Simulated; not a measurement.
C3H9FGaN (`CC(C)[NH][GaH][F]`), relaxed with RKS PBE0-D4/def2-TZVP in the Gaussian-basis code of the program from a GFN2-xTB geometry. The force threshold is 0.005 eV/Å; the program also tests the step.

Total charge 0; spin multiplicity 1.

Start:

```xyz
15

C     0.599   -0.871    1.030
C     0.373    0.534    0.489
C    -0.974    1.083    0.961
N     0.458    0.488   -0.964
Ga    0.099   -0.928   -2.065
F    -0.153   -0.445   -3.725
H     1.518   -1.280    0.608
H     0.672   -0.867    2.114
H    -0.238   -1.508    0.730
H     1.171    1.194    0.861
H    -1.023    1.094    2.047
H    -1.123    2.097    0.596
H    -1.779    0.454    0.577
H     0.268    1.399   -1.377
H     0.134   -2.443   -1.882
```

Task: How much energy does the relaxation release, and in how many steps? (An estimate is asked.)

Result: the program gave: 1.58 kcal/mol, in 15 steps, 2 of them rejected.

Task: Which bonds change most? (Best estimate.)

Result: Computed: N4–Ga5 from 1.829 to 1.803 Å; Ga5–H15 from 1.526 to 1.542 Å; Ga5–F6 from 1.748 to 1.764 Å; N4–H14 from 1.017 to 1.010 Å.

Task: Give the relaxed structure. (An estimate is asked.)

Result: Computed: 
```xyz
15

C     0.514   -0.897    1.013
C     0.301    0.490    0.441
C    -0.929    1.148    1.049
N     0.202    0.437   -1.003
Ga    0.253   -0.956   -2.147
F     0.013   -0.378   -3.796
H     1.418   -1.362    0.610
H     0.617   -0.854    2.099
H    -0.338   -1.546    0.784
H     1.176    1.098    0.717
H    -0.826    1.251    2.132
H    -1.085    2.146    0.632
H    -1.821    0.552    0.838
H     0.034    1.340   -1.423
H     0.471   -2.469   -1.945
```

Wall-clock time of a run on this molecule (15 atoms): PBE0-D4/def2-TZVP relaxation, 59 s. It ran on one NVIDIA H100 GPU, with 2 threads of AMD EPYC 7R13. The host and GPU were shared with other jobs. The program was a development build.
